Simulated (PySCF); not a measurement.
Several orderings of computed values.

Each SMILES stands for a single optimised conformer of the isolated species, non-relativistic unless stated; the electronic structure was computed with PySCF and density fitting.

Dipoles, sizes and rotational constants follow the conformer. The torsions of the flexible species, by atom-mapped SMILES:
- `[CH2:1]=[C:2]([CH:3]([F:4])[F:5])[S:6]([CH3:7])(=[O:8])=[O:9]`: C1–C2–C3–F4 1°, C1–C2–S6–C7 101°
- `[CH2:1]=[C:2]([CH3:3])[CH2:4][Si@@H:5]([SH:6])[O:7][CH3:8]`: C1–C2–C4–Si5 -94°, C2–C4–Si5–S6 57°, C4–Si5–O7–C8 -168°, H–S6–Si5–C4 -33°
- `[CH3:1][CH2:2][C@@H:3]1[CH2:4][S:5][C@@H:6]1[O:7][SiH3:8]`: C1–C2–C3–C4 -68°, S5–C6–O7–Si8 61°
- `[CH2:1]=[C:2]([CH3:3])[Si@@H:4]([Cl:5])[SiH2:6][CH2:7][CH3:8]`: C1–C2–Si4–Cl5 -10°, C2–Si4–Si6–C7 -151°, Si4–Si6–C7–C8 -179°
- `[O:1]=[C:2]([NH:3][SiH3:4])[SiH2:5][N:6]([SiH3:7])[SiH3:8]`: O1–C2–N3–Si4 0°, O1–C2–Si5–N6 -2°, C2–Si5–N6–Si7 -177°
- `[CH3:1][PH:2][CH2:3][P@:4]([CH3:5])(=[O:6])[CH2:7][OH:8]`: C1–P2–C3–P4 -78°, P2–C3–P4–C5 -166°, C3–P4–C7–O8 176°, H–O8–C7–P4 -48°
- `[CH2:1]=[CH:2][SiH2:3][C@@:4]([CH3:5])([Cl:6])[CH2:7][SiH3:8]`: C1–C2–Si3–C4 -114°, C2–Si3–C4–C5 179°, Si3–C4–C7–Si8 67°

The conformers of `C=C[Si@@H](S)OCCC` and `CP1(=S)CC[SiH2]CC1` aren't listed.

**Question.** Rank by HOMO energy, lowest first (PBE0/pcSseg-1 at GFN2-xTB geometries).
A. `F[C@@H]1C[C@]12CO[C@H]2F`
B. `C=C[Si@@H](S)OCCC`
C. `C=C(C(F)F)S(C)(=O)=O`
D. `CP1(=S)CC[SiH2]CC1`
E. `C=C(C)[Si@@H](Cl)[SiH2]CC`
F. `C=C(C)C[Si@@H](S)OC`
G. `CC[C@@H]1CS[C@@H]1O[SiH3]`

**Answer.** C (-8.68 eV), A (-8.30 eV), E (-7.48 eV), B (-7.18 eV), F (-7.00 eV), G (-6.57 eV), D (-6.41 eV).

**Question.** Give the two extremes of that set in hartree.

**Answer.** `C=C(C(F)F)S(C)(=O)=O`: -0.319 Eh; `CP1(=S)CC[SiH2]CC1`: -0.235 Eh.

**Question.** Rank by smallest rotational constant, highest first (GFN2-xTB).
A. `O=C(N[SiH3])[SiH2]N([SiH3])[SiH3]`
B. `CC[C@@H]1CS[C@@H]1O[SiH3]`
C. `C=C(C(F)F)S(C)(=O)=O`
D. `F[C@@H]1C[C@]12CO[C@H]2F`
E. `C=C(C)[Si@@H](Cl)[SiH2]CC`
F. `CPC[P@](C)(=O)CO`

**Answer.** D (1.274 GHz), C (0.914 GHz), F (0.848 GHz), B (0.711 GHz), E (0.510 GHz), A (0.431 GHz).

**Question.** By how much do the two ends of that ranking differ?

**Answer.** By 0.843 GHz, between `F[C@@H]1C[C@]12CO[C@H]2F` and `O=C(N[SiH3])[SiH2]N([SiH3])[SiH3]`.

**Question.** Rank by HOMO–LUMO gap, highest first (PBE0/pcSseg-1 at GFN2-xTB geometries).
A. `CPC[P@](C)(=O)CO`
B. `[C@@](Cl)([SiH2]C=C)(C)C[SiH3]`
C. `C=C(C)[Si@@H](Cl)[SiH2]CC`
D. `F[C@@H]1C[C@]12CO[C@H]2F`
E. `CC[C@@H]1CS[C@@H]1O[SiH3]`

**Answer.** D (9.68 eV), A (7.55 eV), B (7.22 eV), C (7.06 eV), E (6.56 eV).

**Question.** Give the two extremes of that set in kcal/mol.

**Answer.** `CC[C@@H]1CS[C@@H]1O[SiH3]`: 151 kcal/mol; `F[C@@H]1C[C@]12CO[C@H]2F`: 223 kcal/mol.

**Question.** Rank by dipole moment, lowest first (PBE0/pcSseg-1 at GFN2-xTB geometries).
A. `C=C(C(F)F)S(C)(=O)=O`
B. `CC[C@@H]1CS[C@@H]1O[SiH3]`
C. `C(=C)(C)[Si@@H](Cl)[SiH2]CC`
D. `O=[P@@](CPC)(CO)C`

**Answer.** B (1.35 D), C (1.56 D), A (2.99 D), D (3.36 D).

**Question.** Give the two extremes of that set in atomic units.

**Answer.** `CC[C@@H]1CS[C@@H]1O[SiH3]`: 0.53 au; `CPC[P@](C)(=O)CO`: 1.32 au.

Time and hardware: 10 timed runs behind this (PBE0/pcSseg-1 NMR shielding; inputs of 14 to 21 atoms) took 46 s to 2.9 min of wall time each (median 75 s), on one thread of various Arm Neoverse and Intel Xeon processors (where recorded). Some hosts were shared, so the times are rough.
